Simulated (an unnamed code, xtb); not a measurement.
Final energies of C4H11Ge (drawn as [CH2]C(C)[CH2][GeH3]), multiplicity 2 in kcal/mol relative to the start "positions of C2 and Ge5 exchanged", each level at its own relaxed geometry (xtb for GFN2-xTB, else the unnamed code in def2-TZVP; the unnamed code runs unrestricted). These are local relaxations, not a global search.

GFN2-xTB has no spin polarisation.

The structure taken as zero, at B3LYP (VWN5)/def2-TZVP:

```xyz
16

C     -2.1309    -1.1186    -0.7609
C      2.2108    -0.1532     0.4069
C     -1.0348     1.6845     0.3118
C      0.8965    -0.9356     0.3465
Ge    -0.5630     0.0100    -0.6184
H     -2.9630    -1.0461    -0.0687
H     -2.2270    -1.8886    -1.5184
H     -0.0531     0.3325    -2.0473
H     -1.8160     2.2141    -0.2340
H     -1.4002     1.4681     1.3171
H     -0.1670     2.3398     0.3931
H      0.5335    -1.1603     1.3530
H      1.0446    -1.8968    -0.1520
H      2.0925     0.7973     0.9330
H      2.9866    -0.7185     0.9310
H      2.5904     0.0715    -0.5929
```
Charge 0, spin multiplicity 2.

```csv
start,ends at B3LYP (VWN5) as,GFN2-xTB,PBE,B3LYP (VWN5)
bond C4-H13 stretched by 0.5 A,same bonds (C1),-7.5,12.7,13.6
positions of C3 and Ge5 exchanged,[CH2][C@@H]([GeH3])CC (C1),-9.4,10.2,11.6
positions of C2 and Ge5 exchanged,[CH2][Ge@@H]([CH3])[CH2]C (C1),0.0,0.0,0.0
```
